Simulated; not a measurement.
Results of a calculation; reference values are marked as such.
Ar IV, 15 electrons, occupied as [Ne] 3s2 3p3 (the NIST ground configuration). Level of theory: scalar-relativistic Kohn-Sham, SOGGA, spin-polarised, spherical densities, finite nucleus; open shells are filled with parallel spins first; Fermi nuclear charge, rms radius 3.4274 fm (a radial shooting solver on a logarithmic mesh with Libxc functionals).

Local quantities along the radius. ELF = 1/(1 + alpha^2) is the electron localisation function; alpha = (tau - tau_W)/tau_unif compares the Pauli kinetic energy density with that of the uniform gas (summed over spins). tau is taken from the large components.

| r (bohr) | ELF | alpha |
|---|---|---|
| 0.004557 | 1.000 | 0.01221 |
| 0.005793 | 1.000 | 0.01284 |
| 0.007364 | 1.000 | 0.01377 |
| 0.009362 | 1.000 | 0.01512 |
| 0.012 | 1.000 | 0.01715 |
| 0.01525 | 1.000 | 0.02010 |
| 0.01939 | 0.999 | 0.02465 |
| 0.02484 | 0.999 | 0.03232 |
| 0.03158 | 0.998 | 0.04521 |
| 0.04015 | 0.995 | 0.06924 |
| 0.05104 | 0.986 | 0.1183 |
| 0.06541 | 0.948 | 0.2343 |
| 0.08315 | 0.796 | 0.5060 |
| 0.1057 | 0.457 | 1.089 |
| 0.1355 | 0.246 | 1.750 |
| 0.1722 | 0.314 | 1.479 |
| 0.2189 | 0.595 | 0.8258 |
| 0.2783 | 0.803 | 0.4951 |
| 0.3566 | 0.861 | 0.4014 |
| 0.4533 | 0.793 | 0.5104 |
| 0.5763 | 0.388 | 1.256 |
| 0.7385 | 0.117 | 2.745 |
| 0.9388 | 0.430 | 1.151 |
| 1.193 | 0.860 | 0.4036 |
| 1.517 | 0.898 | 0.3368 |
| 1.944 | 0.802 | 0.4966 |
| 2.472 | 0.468 | 1.066 |
| 3.142 | 0.081 | 3.372 |
| 4.026 | 0.003 | 18.31 |
| 5.119 | 0.000 | 172.2 |

On this mesh the ELF has minima near r = 0.14, 0.74 bohr, which separate the shells, and maxima near 0.36 (0.86), 1.3 (0.90).

The run behind this took 0.11 s (wall time) on one thread of Arm Neoverse V2. The host was shared with other jobs.
